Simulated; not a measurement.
`CC#CC[SiH3]` and `CC#C[SiH3]` differ in one atom or group.

PBE0-D4/def2-TZVP geometries, multiplicity 1.

| property | `CC#CC[SiH3]` |
| --- | --- |
| LUMO energy (ωB97M-V/def2-TZVPP) / eV | 2.10 |
| size of the dipole moment (PBE/def2-TZVPP) / D | 0.61 |
| LUMO energy (PBE0/def2-TZVPP) / eV | 0.61 |
| HOMO energy (PBE/def2-TZVPP) / eV | -5.82 |
| HOMO–LUMO gap (B3LYP/def2-TZVPP) / eV | 7.12 |
| HOMO–LUMO gap (PBE/def2-TZVPP) / eV | 5.63 |

Task: Give the same properties after the change, and the shifts. (Best estimate.)

Result: the program gave:
```json
{"property": "LUMO energy (ωB97M-V/def2-TZVPP) / eV", "`CC#C[SiH3]`": "2.21", "shift": "0.11"}
{"property": "size of the dipole moment (PBE/def2-TZVPP) / D", "`CC#C[SiH3]`": "1.68", "shift": "1.07"}
{"property": "LUMO energy (PBE0/def2-TZVPP) / eV", "`CC#C[SiH3]`": "0.24", "shift": "-0.37"}
{"property": "HOMO energy (PBE/def2-TZVPP) / eV", "`CC#C[SiH3]`": "-6.54", "shift": "-0.72"}
{"property": "HOMO–LUMO gap (B3LYP/def2-TZVPP) / eV", "`CC#C[SiH3]`": "7.54", "shift": "0.42"}
{"property": "HOMO–LUMO gap (PBE/def2-TZVPP) / eV", "`CC#C[SiH3]`": "5.85", "shift": "0.22"}
```

With PBE0 the HOMO falls by 0.76 eV and the LUMO falls by 0.37 eV, so the gap widens by about 0.39 eV. PBE moves the HOMO by -0.72 eV and ωB97M-V by -0.79 eV. Dipoles are sizes alone; their direction can turn.

B3LYP here is the variant with VWN-RPA as its local correlation; programs differ in this.

Positive LUMOs are unbound, so they and the gaps depend on the basis.

Wall-clock times of runs on species here (10 to 13 atoms): PBE0-D4/def2-TZVPP single point (2 runs), 3.2 to 3.3 s each; B97M-V/def2-TZVPP single point (2 runs), 10 to 12 s each; wB97M-V/def2-TZVPP single point (2 runs), 12 to 14 s each; PBE0-D4/def2-TZVP relaxation (2 runs), 24 to 28 s each; PBE0-D4/def2-TZVP vibrational analysis (2 runs), 2.7 to 3.1 min each. They ran on 2 to 4 threads of Arm Neoverse V1. The hosts were shared with other jobs. The program was a development build.
